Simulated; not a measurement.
A run on C$_{3}$H$_{3}$FSZn, SMILES `[F][Zn][C]1=CCS1` with other settings.

```yaml
crystal:
  periodic: [false, false, false]
  atoms:
    - {symbol: F, position_ang: [3.127163, -2.907379, -0.825415]}
    - {symbol: Zn, position_ang: [2.199137, -1.434522, -0.240050]}
    - {symbol: C, position_ang: [0.305252, -0.096397, 0.235423]}
    - {symbol: C, position_ang: [-0.479340, 0.098115, -0.792200]}
    - {symbol: C, position_ang: [-1.466173, 1.086618, 0.434615]}
    - {symbol: S, position_ang: [0.337042, 0.687784, 1.448815]}
    - {symbol: H, position_ang: [-1.012618, -0.300077, -1.631132]}
    - {symbol: H, position_ang: [-1.285678, 1.993018, 0.022639]}
    - {symbol: H, position_ang: [-2.363442, 0.985620, 0.941836]}
basis:
  gaussian: {orbitals: def2-mTZVPP}
hamiltonian: {xc: {name: wB97}}
output: {forces: true}
```

```sh
$ dft run in.yaml --threads 4 --pin off --events-out ev --progress --plain --max-ram 10444MiB
```

Shortened log:

```
Functional definition: wB97
1504 factors; their error is unknown
427 factors; integrals over basis functions are off by at most 2.3e-5 eV
mean field evaluation 1: about -65124.8140 eV, gradient 5.8e1 eV
mean field evaluation 2: about -65122.1803 eV, gradient 8.4e1 eV
mean field evaluation 4: about -65130.8422 eV, gradient 4.0e0 eV
mean field evaluation 8: about -65130.8837 eV, gradient 1.7e-1 eV
mean field evaluation 16: about -65130.8541 eV, gradient 1.1e-3 eV
mean field -65130.85405214 eV, -2393.5147391377 hartree, gradient 4.3e-5 eV, S^2 0.000000; 0 other end points of the search recorded, 0 dependent functions left out
reference -65130.85404039 eV, -2393.5147387060 hartree; 38, 38 occupied and 118, 118 virtual orbitals, 1504 factors
Total energy: -65130.85404039 eV, -2393.5147387060 hartree
Atom 0 at     3.127163    -2.907379    -0.825415 Å, force    -0.482165     1.194330     0.466522 eV/Å
Atom 1 at     2.199137    -1.434522    -0.240050 Å, force    -1.439518    -0.131876    -0.090664 eV/Å
Atom 2 at     0.305252    -0.096397     0.235423 Å, force     5.718671   -10.361758   -13.189968 eV/Å
Atom 3 at    -0.479340     0.098115    -0.792200 Å, force    -4.645251     1.631670     3.028228 eV/Å
Atom 4 at    -1.466173     1.086618     0.434615 Å, force     5.116350    -2.643909    -1.429818 eV/Å
Atom 5 at     0.337042     0.687784     1.448815 Å, force    -3.125229     8.183829    11.435374 eV/Å
Atom 6 at    -1.012618    -0.300077    -1.631132 Å, force     0.528760    -0.486068    -0.352882 eV/Å
Atom 7 at    -1.285678     1.993018     0.022639 Å, force     0.153621     3.497238    -0.823236 eV/Å
Atom 8 at    -2.363442     0.985620     0.941836 Å, force    -1.825240    -0.883455     0.956443 eV/Å
Dipole moment:    -0.495833     0.627769     0.139719 e Å
```

Run time 4.4 s (4 threads of an Arm Neoverse V2 on a shared host); peak host memory 0.35 GiB.
